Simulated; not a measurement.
Values are calculated unless marked as measured or tabulated.
Kinetic energies: the exact non-interacting value of the Kohn-Sham orbitals and orbital-free approximations, in hartree. Species: Sb4+ [Kr] 4d10 5s1; Mo [Kr] 4d5 5s1; Li [He] 2s1; Mo+ [Kr] 4d5; Be3+ 1s1. Code: a radial shooting solver on a logarithmic mesh with Libxc functionals. Model: non-relativistic Kohn-Sham, exchange-only LDA, spin-polarised, spherical densities, point nucleus. Every spin shell is full or empty, so the densities are truly spherical. Functionals are evaluated on that one density, not self-consistently.

| functional | Sb4+ | Mo | Li | Mo+ | Be3+ |
|---|---|---|---|---|---|
| exact | 6302.29 | 3969.33 | 7.19340 | 3969.08 | 7.82365 |
| Thomas-Fermi | 5970.5 | 3748.0 | 6.4507 | 3747.7 | 7.1653 |
| von Weizsacker | 2602.0 | 1746.5 | 7.0002 | 1746.5 | 7.8236 |
| TF + vW/9 | 6259.6 | 3942.0 | 7.2285 | 3941.7 | 8.0346 |
| LC94 | 6306.4 | 3972.0 | 7.2129 | 3971.7 | 7.9955 |
| Perdew 92 | 6260.1 | 3942.4 | 7.2300 | 3942.1 | 8.0363 |
| LKT | 7502.4 | 4783.2 | 11.333 | 4783.0 | 12.715 |
| DePristo-Kress | 6296.0 | 3966.6 | 7.1714 | 3966.3 | 8.0473 |
| Ernzerhof | 6277.0 | 3954.3 | 7.4306 | 3954.0 | 8.3403 |

Timing: 5 timed runs behind this took 0.04 to 0.17 s of wall time each (median 0.16 s), on one thread (processor not recorded).
